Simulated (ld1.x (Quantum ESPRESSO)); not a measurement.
**What one change does to a pseudopotential (mendelevium, TM)**

```
Element                 : mendelevium (Md)
Generator               : ld1.x (Quantum ESPRESSO) 7.5
Type                    : norm-conserving Troullier–Martins (Kleinman–Bylander form)
Functional              : LDA (PZ)
Relativity              : scalar-relativistic
Frozen core             : [Xe] 4f14 5d10 5f12
Valence charge          : 11
Reference configuration : 6s2 6p6 6d1 7s1 7p0 (charge +1)
Partial waves           : 6p (bound): rc 1.90 bohr; 6d (bound): rc 2.95 bohr; 6s (bound): rc 1.15 bohr
Local potential         : the s channel
Core correction         : none
```

Occupied shells without a wave of their own: 7s. They enter only through the test configuration that unscreens the potential.

Change: reference 6s2 6p6 6d1 7s1.75 7p0.25.

Cutoffs: the cutoffs (Ry, on a coarse ladder) from which the occupation-weighted sum of valence levels, in a spherical-Bessel basis at the reference potential, stays within 10 and 1 mRy of its value at 400 Ry; they do not see the model core or the augmentation charge, which bear on the density cutoff. Errors are all-electron minus pseudo energies relative to the spin-unpolarised reference configuration. Spin-polarised tests are left out, since the open f shell is frozen unpolarised in the core.

Q: What does the change do?

A: The potential gets neither clearly harder nor softer (110 Ry and 160 Ry → 110 Ry and 160 Ry); neither file shows a bound ghost.

```csv
quantity,base,changed
"cutoff, loose",110 Ry,110 Ry
"cutoff, tight",160 Ry,160 Ry
bound ghosts,none,none
"largest miss of a reference level, eV",0.11,0.09
"largest error over its own tests, meV",-203,-377
s: phases at 3.21 bohr within 0.05 rad from the reference energy up to (Ry; the scan ends near 5),n/a,-0.5
p: phases at 3.21 bohr within 0.05 rad from the reference energy up to (Ry; the scan ends near 5),-0.1,0.4
d: phases at 3.21 bohr within 0.05 rad from the reference energy up to (Ry; the scan ends near 5),1.5,2.0
```

Base: The 7s level has no wave, so the channel is fitted at the deeper level alone: the likely source of the large errors. Changed file: The 7p, 7s levels have no wave, so the channel is fitted at the deeper level alone: the likely source of the large errors.

Run times: of two timed runs behind this, the shorter needed 3 s of wall time and the longer 4.2 s, on one thread (processor not recorded).
